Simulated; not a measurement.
Mo, 42 electrons, occupied as [Kr] 4d5 5s0.5 5p0.5 (fractional occupations, a model configuration).

All-electron calculation, Dirac Kohn-Sham, BLYP, spin-unpolarised, spherical densities, point nucleus; open shells fill j = l - 1/2 first. Program: a radial shooting solver on a logarithmic mesh with Libxc functionals.

Energy parts (hartree):
total: -4049.69514
kinetic: 4199.50571
electron-nucleus: -9783.26840
Hartree: 1658.27111
exchange-correlation: -124.20356

Orbitals (lengths in bohr, moments of r in powers of bohr; r(max) is where P^2 peaks):
orbital  occ.  eigenvalue (hartree)   r(max)
1s1/2       2             -728.2751  0.02287
2s1/2       2             -102.8490   0.1297
2p1/2       2             -94.62774   0.1009
2p3/2       4             -90.70928   0.1047
3s1/2       2             -17.50902   0.3838
3p1/2       2             -14.38149   0.3709
3p3/2       4             -13.73641   0.3803
3d3/2       4              -8.20437   0.3208
3d5/2       6              -8.08224   0.3235
4s1/2       2              -2.38006   0.9884
4p1/2       2              -1.49241    1.054
4p3/2       4              -1.40052    1.079
5s1/2     0.5              -0.16519    2.914
4d3/2       4              -0.15896    1.378
4d5/2       1              -0.15142    1.392
5p1/2     0.5              -0.05220    3.965
5p3/2       0              -0.04852    4.103

The highest occupied level is 5p1/2 at -1.420 eV. Summed over all electrons, <r^2> = 65.19 bohr^2, which gives a Langevin (diamagnetic) susceptibility term of -51.6 x 10^-6 cm^3/mol. The density falls to 0.001 e/bohr^3 at r = 4.75 bohr.

Run on one thread of a shared host, so times are rough (Intel(R) Xeon(R) Platinum 8259CL CPU @ 2.50GHz): 0.27 s of CPU time, 0.27 s wall, 15 iterations on 2728 mesh points.
